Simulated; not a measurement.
`C[Se]B(F)F` + `[AsH3]` → `C[Se][AsH2]` + `FBF` at 700 K and 1 bar (ligand exchange at the Se–B bond).

Program: an electronic-structure code. Geometries: PBE0-D4/def2-TZVP. ΔE: electronic, gas phase. CCSD(T)/CBS adds triple-zeta CCSD(T) − MP2 to the extrapolated MP2 energy (def2 sets, frozen cores). This one scheme is used for every species. For As, Se outer-core shells are correlated without core-valence functions, which leaves a few kJ/mol of doubt a bond. Scalar relativity is left out up to krypton. One conformer a species, not always the lowest.

```
      species  CCSD(T)/CBS energy (Eh)  H − E (kJ/mol)  S (J/(mol·K))
 `C[Se]B(F)F`              -2665.08866           190.7          440.9
     `[AsH3]`              -2236.79077            87.1          262.7
`C[Se][AsH2]`              -4676.77761           201.4          426.5
        `FBF`               -225.09427            79.5          289.3
```

H − E and S are ideal-gas, rigid-rotor, harmonic terms from PBE0-D4/def2-TZVP, for one conformer and one mirror image of each species. 1 Eh = 2625.50 kJ/mol, R = 8.31446 J/(mol·K).

Problem. By hand: ΔE, ΔH, ΔS and ΔG.

Solution. ΔE = (-4676.77761) + (-225.09427) − (-2665.08866) − (-2236.79077) = 0.00755 Eh = 19.8 kJ/mol. Δ(H − E) = 201.4 + 79.5 − 190.7 − 87.1 = 3.1, so ΔH = 22.9 kJ/mol. ΔS = 426.5 + 289.3 − 440.9 − 262.7 = 12.2 J/(mol·K). ΔG = 22.9 − 700 × (12.2)/1000 = 14.4 kJ/mol.

Problem. By hand: the equilibrium constant, and the temperature at which ΔG would vanish if ΔH and ΔS stayed fixed.

Solution. log₁₀ K = −ΔG/(RT ln 10) = -1.1. ΔG = 0 at ΔH/ΔS = 1877 K, though so small a ΔS makes that figure unsure.

TΔS isn't small against ΔH here. A doubt of 5 kJ/mol in ΔE shifts log₁₀ K by 0.4 here. Other conformers and mirror images would add mixing entropy, several J/(mol·K) or more a flexible species. These are equilibria of isolated gas molecules and say nothing of rates. Largest T1 diagnostic: 0.013 (customary marks: 0.02 for closed shells, 0.045 for open ones).

Wall times of runs on species here (4 to 8 atoms): PBE0-D4/def2-TZVP relaxation (4 runs), 1.4 to 36 s each; PBE0-D4/def2-TZVP vibrational analysis (4 runs), 4.7 s to 1.8 min each. They ran on 2 to 4 threads of Arm Neoverse V1 or Intel Xeon Platinum 8488C (where recorded). Some hosts were shared, so the times are rough. The program was a development build.
